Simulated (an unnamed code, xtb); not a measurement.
# Two structures of C4H4Sn

Structure I is a singlet given by its coordinates and structure II is a singlet given by its coordinates. Both are isolated molecules in the gas phase, relaxed with PBE0-D4/def2-SVP.

I (Å):

```csv
atom,x (Å),y (Å),z (Å)
C,-2.9421,0.0044,-0.1008
C,-1.8504,0.3723,0.2914
C,-0.5914,0.8890,0.6977
C,0.2542,0.1948,1.4905
Sn,-0.0691,2.9102,-0.0368
H,-3.9032,-0.3369,-0.4371
H,1.4932,2.8327,0.8294
H,1.2188,0.6131,1.7908
H,0.0068,-0.8086,1.8607
```

Close contacts (Å): C1–C2 1.22, C2–C3 1.42, C3–C4 1.35, C3–Sn5 2.21, C1–H6 1.07, C4–H8 1.09, C4–H9 1.10, Sn5–H7 1.79.

II (Å):

```xyz
9

C    -3.1582   -0.0389    0.2064
C    -2.3066    0.8171    0.0076
C     0.6618    1.6021    0.7251
C     0.5847    0.4610    1.4263
Sn   -0.9637    2.4280   -0.4739
H    -3.9024   -0.7956    0.3856
H     1.6088    2.1600    0.7566
H    -0.3302   -0.1439    1.4380
H     1.4282    0.0796    2.0181
```

Close contacts (Å): C1–C2 1.22, C2–Sn5 2.15, C3–C4 1.34, C3–Sn5 2.18, C1–H6 1.08, C3–H7 1.10, C4–H8 1.10, C4–H9 1.10.

Quicker runs give these differences E(II) − E(I): GFN2-xTB +0.404 eV; HF/STO-3G −0.918 eV (at GFN2-xTB geometries); r2SCAN-D4/def2-SVP −0.195 eV (at GFN2-xTB geometries).

Question: Estimate E(II) − E(I) at the level CCSD(T)/def2-SVP + ΔMP2/def2-TZVPP.

Answer: Calculated at CCSD(T)/def2-SVP + ΔMP2/def2-TZVPP: E(II) − E(I) = −0.443 eV, so structure II lies lower.

The same difference at several levels:

```
                             level          geometry  E(II) − E(I) (eV)  departure from the last row (eV)  job, with rough time for the two
                          GFN2-xTB          GFN2-xTB              +0.404                            +0.847                      optimisation
                         HF/STO-3G          GFN2-xTB              −0.918                            −0.474               single point, 1.5 s
                r2SCAN-D4/def2-SVP          GFN2-xTB              −0.195                            +0.248               single point, 4.7 s
                  PBE0-D4/def2-SVP  PBE0-D4/def2-SVP              −0.161                            +0.282                optimisation, 81 s
                       HF/def2-SVP  PBE0-D4/def2-SVP              −0.306                            +0.137           part of the CCSD(T) run
                      MP2/def2-SVP  PBE0-D4/def2-SVP              −0.257                            +0.186           part of the CCSD(T) run
                  CCSD(T)/def2-SVP  PBE0-D4/def2-SVP              −0.260                            +0.183                      single point
CCSD(T)/def2-SVP + ΔMP2/def2-TZVPP  PBE0-D4/def2-SVP              −0.443                                                  single point, 44 s
```

GFN2-xTB puts the two in the other order. The largest departure from CCSD(T)/def2-SVP + ΔMP2/def2-TZVPP is that of GFN2-xTB, 0.847 eV. The last row adds to CCSD(T) the change of the MP2 difference between the two basis sets, here −0.183 eV, a large step that makes the value less sure.

With harmonic frequencies from PBE0-D4/def2-SVP (ideal gas, rigid rotor, one conformer each, 298.15 K, 1 atm): on the last row, ΔE + ΔZPE = −0.361, ΔH = −0.351, ΔG = −0.378 eV.

The correlated steps freeze 8 core orbitals; the filled d shell of Sn is correlated, in a basis made for valence electrons. Atoms past krypton carry core potentials in the def2 sets, other sets are all-electron and non-relativistic, and no spin–orbit term is included. Run with the unnamed code, xtb 6.7.1; the last row on 2 threads of AMD EPYC 7R43 64-Core Processor (Zen 3) on a shared host.
